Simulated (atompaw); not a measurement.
# neptunium: one change to a PAW (atompaw) potential, before and after

```json
{
 "Element": "Np (Z = 93)",
 "Generator": "atompaw 4.2.0.5",
 "Type": "PAW",
 "Functional": "PBE",
 "Relativity": "scalar-relativistic",
 "Frozen core": "[Xe] 4f14 5d10",
 "Valence charge": "15",
 "Reference configuration": "5f4 6s2 6p6 6d1 7s1.75 7p0.25",
 "Partial waves": "6s (bound); 7s (bound); 6p (bound); 7p (bound); 6d (bound); 6d channel at 1.15 Ry; 5f (bound); 5f channel at 0.05 Ry",
 "Local potential": "troulliermartins scheme with l = 4 at 1 Ry, radius 2.20 bohr",
 "Core correction": "smooth core density matched at 2.10 bohr",
 "Augmentation charge": "sinc compensation charge, radius 2.55 bohr; PAW radius 3.00 bohr; waves and projectors: bloechl"
}
```

All-electron outer shells of the reference configuration (PBE, scalar-relativistic, ld1.x):

| shell | level (eV) | outermost node (bohr) | outermost maximum (bohr) |
| --- | --- | --- | --- |
| 5p | -217.73 | 0.40 | 0.69 |
| 5d | -105.03 | 0.42 | 0.78 |
| 6s | -50.34 | 0.76 | 1.32 |
| 6p | -24.37 | 0.87 | 1.58 |
| 5f | -4.64 | 0.43 | 1.02 |
| 7s | -4.54 | 1.71 | 3.42 |
| 6d | -2.56 | 1.05 | 2.35 |
| 7p | -1.32 | 2.17 | 4.92 |

Change: all radii scaled by about 0.90 (s 2.16, p 2.58, d 2.70, f 2.70 bohr); local potential troulliermartins scheme with l = 4 at 1 Ry, radius 1.98 bohr; augmentation sinc compensation charge, radius 2.30 bohr; PAW radius 2.70 bohr; waves and projectors: bloechl; core correction smooth core density matched at 1.90 bohr.

Cutoffs: the cutoffs (Ry, on a coarse ladder) from which the occupation-weighted sum of valence levels, in a spherical-Bessel basis at the reference potential, stays within 10 and 1 mRy of its value at 400 Ry; they do not see the model core or the augmentation charge, which bear on the density cutoff.

**Question.** What does the change do?

**Answer.** The potential gets harder (55 Ry and 70 Ry → 70 Ry and 90 Ry); both files keep a bound ghost (s). A smaller radius makes the pseudo-wave follow the all-electron one further in, where it bends more sharply, so more plane waves are needed.

| quantity | base | changed |
| --- | --- | --- |
| cutoff, loose | 55 Ry | 70 Ry |
| cutoff, tight | 70 Ry | 90 Ry |
| loose cutoff by channel (10 mRy a level) | s 40 Ry, p 30 Ry, d 30 Ry, f 40 Ry | s 50 Ry, p 35 Ry, d 15 Ry, f 50 Ry |
| bound ghosts | s | s |
| lowest overlap eigenvalue by channel | s 0.09, p 0.22, d 0.37, f 1.00 | s 0.07, p 0.16, d 0.02, f 1.00 |

 A true bound ghost makes a file unfit for plane-wave use even where its test errors are small: the radial tests pick states by their node count and pass the ghost by. The cutoffs see the waves, projectors and local potential, not the compensation charge or the core.

Two timed runs behind this needed 16 s of wall time each, on one thread (processor not recorded).
